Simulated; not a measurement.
C2H4I, charge +1, singlet, at a GFN2-xTB geometry (a state made from the parent by changing its charge) (core potentials on I); SVWN5/def2-SVP.

The program was given this input:
Input:
```yaml
crystal:
  periodic: [false, false, false]
  atoms:
    - {symbol: C, position_ang: [-2.42900369, 0.24866620, 0.38758875]}
    - {symbol: C, position_ang: [-1.14988099, 0.83954199, 0.18224181]}
    - {symbol: I, position_ang: [0.58482485, -0.16816691, -0.09313251]}
    - {symbol: H, position_ang: [-2.87247593, 0.65057255, 1.31520697]}
    - {symbol: H, position_ang: [-3.13960746, 0.64769703, -0.35705114]}
    - {symbol: H, position_ang: [-2.44692986, -0.83977085, 0.39232395]}
    - {symbol: H, position_ang: [-1.06339554, 1.92509834, 0.16655971]}
basis:
  gaussian:
    orbitals: def2-SVP
    final_grid: {core_spheres: 10, valence_spheres: 20, degree: 41}
hamiltonian:
  xc: {name: SVWN5}
total_charge: 1
```

What the program printed (banner, timings and long lists left out):

```
Functional definition: SVWN5
864 factors; their error is unknown
mean field evaluation 1: about -10160.9748 eV, gradient 1.1e2 eV
mean field evaluation 2: about -9980.7114 eV, gradient 2.1e2 eV
mean field evaluation 4: about -10197.3267 eV, gradient 1.3e1 eV
mean field evaluation 8: about -10197.8047 eV, gradient 9.1e-2 eV
mean field evaluation 16: about -10197.7818 eV, gradient 8.0e-5 eV
mean field -10197.78175678 eV, -374.7615672569 hartree, gradient 8.0e-5 eV, S^2 0.000000; 0 other end points of the search recorded, 0 dependent functions left out
reference -10197.78178313 eV, -374.7615682251 hartree; 20, 20 occupied and 54, 54 virtual orbitals, 864 factors
Total energy: -10197.78178313 eV, -374.7615682251 hartree
```
